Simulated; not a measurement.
`[OH][Hf]([OH])([F])[I]` + `N=C=O` → `O=C=[N][Hf]([OH])([OH])[F]` + HI  (ligand exchange at the Hf–I bond)

Isolated molecules relaxed with PBE0-D4/def2-TZVP; ΔE leaves out vibrations. CCSD(T)/CBS adds triple-zeta CCSD(T) − MP2 to the extrapolated MP2 energy (def2 sets, frozen cores). This one scheme is used for every species. Elements past krypton have def2 core potentials. For Hf, I outer-core shells are correlated without core-valence functions, which leaves a few kJ/mol of doubt a bond. Each species was taken in one conformer, which may not be the lowest.

`[OH][Hf]([OH])([F])[I]`:

Cartesian coordinates in Å:
```
O 0.481 -0.036 -1.634
Hf -0.147 -0.376 0.127
O -0.449 1.239 1.079
F -1.799 -1.316 0.002
I 1.691 -1.903 1.475
H 0.783 0.276 -2.480
H -0.559 2.116 1.432
```

`N=C=O`:

```xyz
4

N     0.370    0.263   -0.616
C     0.034   -0.171    0.460
O    -0.153   -0.590    1.526
H    -0.251    0.498   -1.369
```

`O=C=[N][Hf]([OH])([OH])[F]`:

```xyz
9

O    -1.407    2.516    2.442
C    -1.070    1.741    1.639
N    -0.725    0.944    0.812
Hf   -0.073   -0.421   -0.572
O     1.395    0.319   -1.541
O     0.408   -2.038    0.318
F    -1.495   -0.792   -1.797
H     2.195    0.566   -1.992
H     0.771   -2.834    0.691
```

HI:

Cartesian coordinates in Å:
```
I 0.213 -0.771 -0.090
H -0.213 0.771 0.090
```

| species | CCSD/CBS(def2) energy (Eh) |
| --- | --- |
| `[OH][Hf]([OH])([F])[I]` | -596.92571 |
| `N=C=O` | -168.49171 |
| `O=C=[N][Hf]([OH])([OH])[F]` | -467.38483 |
| HI | -298.02649 |

**Question.** Work out ΔE.

**Answer.** ΔE = (-467.38483) + (-298.02649) − (-596.92571) − (-168.49171) = 0.00610 Eh = +16.0 kJ/mol. CCSD(T)/CBS gives +18.6 kJ/mol.

Largest T1 diagnostic among the species: 0.018.

Wall-clock times of runs on species here (2 to 9 atoms): PBE0-D4/def2-TZVP relaxation (4 runs), 2 to 48 s each on 2 to 4 threads, plus one NVIDIA H100 GPU for one of the runs; PBE0-D4/def2-TZVP vibrational analysis (3 runs), 3.6 to 60 s each on 2 to 4 threads. They ran on AMD EPYC 7R13 or Intel Xeon 6975P-C (where recorded). Some hosts and some GPUs were shared, so the times are rough. The program was a development build.
